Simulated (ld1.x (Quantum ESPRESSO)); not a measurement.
**An all-electron radial function and its pseudo partner (Pu)**

Columns: radius, all-electron u(r) and pseudo u(r) of the 5f shell (level -15.21 eV) of plutonium in the configuration [Xe] 4f14 5d10 5f6 6s2 6p6 6d0 7s0 7p0; PBE, scalar-relativistic, TM semilocal scheme, ld1.x (Quantum ESPRESSO) 7.5.

| r (bohr) | all-electron | pseudo |
| --- | --- | --- |
| 0.135 | 0.2939 | -0.0042 |
| 0.270 | 0.4135 | -0.0567 |
| 0.405 | 0.0452 | -0.2187 |
| 0.540 | -0.3809 | -0.4724 |
| 0.675 | -0.6823 | -0.7175 |
| 0.810 | -0.8429 | -0.8682 |
| 0.945 | -0.9002 | -0.9159 |
| 1.080 | -0.8937 | -0.8990 |
| 1.215 | -0.8527 | -0.8532 |
| 1.350 | -0.7947 | -0.7947 |
| 1.485 | -0.7302 | -0.7302 |
| 1.620 | -0.6649 | -0.6649 |
| 1.755 | -0.6020 | -0.6020 |
| 1.890 | -0.5431 | -0.5431 |
| 2.025 | -0.4887 | -0.4887 |
| 2.160 | -0.4390 | -0.4390 |
| 2.295 | -0.3941 | -0.3941 |
| 2.430 | -0.3535 | -0.3535 |
| 2.565 | -0.3170 | -0.3170 |
| 2.700 | -0.2843 | -0.2843 |
| 2.835 | -0.2550 | -0.2550 |
| 2.970 | -0.2288 | -0.2288 |
| 3.105 | -0.2053 | -0.2053 |
| 3.240 | -0.1843 | -0.1843 |
| 3.375 | -0.1654 | -0.1654 |
| 3.510 | -0.1484 | -0.1484 |

Q: How many radial nodes do the two functions have?

A: The all-electron 5f function has n − l − 1 = 1; the pseudo-wave has 0, since the states of the same l below it are removed with the core.

Q: At about which radius was the pseudo-wave matched?

A: 1.40 bohr. The columns agree to 0.0005 from 1.22 bohr on; several derivatives are matched, so the curves merge somewhat inside the radius.

Q: Is the pseudo-wave norm-conserving?

A: Yes: the TM semilocal scheme keeps the norm inside the radius equal to the all-electron one, which fixes the energy derivative of the logarithmic derivative at the level.

Timing: the calculation behind this took 3.9 s of wall time on one thread (processor not recorded).
